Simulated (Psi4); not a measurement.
Psi4 was given this input:
```
memory 2 GB

molecule mol {
-1 2
N    -1.135829    0.324053   -0.190662
C     0.347444    0.349048   -0.174949
O     1.007518   -0.576303    0.461809
H    -1.485801   -0.393421   -0.849559
H    -1.408672   -0.016724    0.732148
H     0.700472    0.657906   -1.192735
}

set {
  basis aug-cc-pvdz
  reference uks
}

energy('svwn')
print_variables()
```

### Question
What does this run give for the nuclear repulsion energy, total energy, <S^2>?

### Answer

```json
{
  "nuclear_repulsion_energy": "67.5843 Eh",
  "total_energy": "-169.0128 Eh",
  "<S^2>": "0.751"
}
```

A gas-phase anion may not be bound at this level; its values then depend on the basis.

These values belong to the state on which the SCF converged, which isn't shown to be the lowest.
